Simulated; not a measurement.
`CO[SiH2]N` + PH₃ → `CO[SiH2]P` + NH₃  (ligand exchange at the Si–N bond)

Gas-phase electronic energies from the program, PBE0-D4/def2-TZVP geometries. CBS: MP2 limit from def2 TZ/QZ plus the TZ coupled-cluster correction, frozen cores. This one scheme is used for every species. Functionals use def2-TZVPP. Each species was taken in one conformer, which may not be the lowest.

`CO[SiH2]N`:

Z-matrix (Å, degrees):
```
C
O 1 1.406
H 1 1.096 2 111.5
H 1 1.097 2 111.6 3 121.4
H 1 1.092 2 108.5 3 -119.3
Si 2 1.645 1 122.7 3 -65.4
N 6 1.706 2 116.5 1 62.3
H 6 1.489 2 109.1 1 -56.3
H 6 1.479 2 103.1 1 -177.3
H 7 1.005 6 122.3 2 -93.4
H 7 1.006 6 123.2 2 68.6
```

PH₃:

Cartesian coordinates in Å:
```
P 0.157 0.544 0.131
H 1.057 -0.554 0.175
H -0.357 0.170 -1.139
H -0.856 -0.160 0.834
```

`CO[SiH2]P`:

Z-matrix (Å, degrees):
```
C
O 1 1.410
H 1 1.096 2 111.6
H 1 1.091 2 108.1 3 119.4
H 1 1.096 2 111.3 3 -121.4
Si 2 1.642 1 123.0 3 60.2
P 6 2.257 2 110.6 1 -61.6
H 6 1.482 2 105.4 1 174.8
H 6 1.492 2 110.9 1 55.5
H 7 1.420 6 94.4 2 -86.4
H 7 1.421 6 91.9 2 179.6
```

NH₃:

Z-matrix (Å, degrees):
```
N
H 1 1.013
H 1 1.013 2 107.1
H 1 1.013 2 107.1 3 -114.5
```

Is it downhill or uphill in electronic energy at CCSD(T)/CBS, and by how much? (An estimate is asked.)

The program gave: Uphill: ΔE = +44.3 kJ/mol.

What do these levels give: PBE-D4, B2PLYP, PBE0, HF/def2-TZVPP, CCSD(T)/def2-TZVPP, CCSD/CBS(def2)? (Best estimate.)

The program gave: PBE-D4 31.5, B2PLYP 49.9, PBE0 38.1, HF/def2-TZVPP 62.1, CCSD(T)/def2-TZVPP 46.8, CCSD/CBS(def2) 47.3 kJ/mol.

Largest T1 diagnostic among the species: 0.013.

From PBE to PBE0 (25 % exact exchange), in def2-TZVPP and without D4, ΔE moves by +4.1 kJ/mol. In def2-TZVPP, CCSD(T) changes the Hartree–Fock value by −15.3 kJ/mol (the triples alone add −3.0 kJ/mol) and MP2 changes it by −14.4 kJ/mol.

Wall-clock times of runs on species here (4 to 11 atoms): PBE0-D4/def2-TZVPP single point (4 runs), 0.46 to 3.4 s each on 2 to 4 threads; PBE-D4/def2-TZVPP single point (4 runs), 0.7 to 2.9 s each on 2 to 4 threads; PBE0-D4/def2-TZVP vibrational analysis (2 runs), 7.5 to 8.5 s each on 2 threads; PBE0-D4/def2-TZVP relaxation (4 runs), 2.4 to 28 s each on 2 to 4 threads, plus one NVIDIA H100 GPU for one of the runs. They ran on AMD EPYC 7R13 or Intel Xeon Platinum 8259CL (where recorded). Some hosts and some GPUs were shared, and the program was a development build.
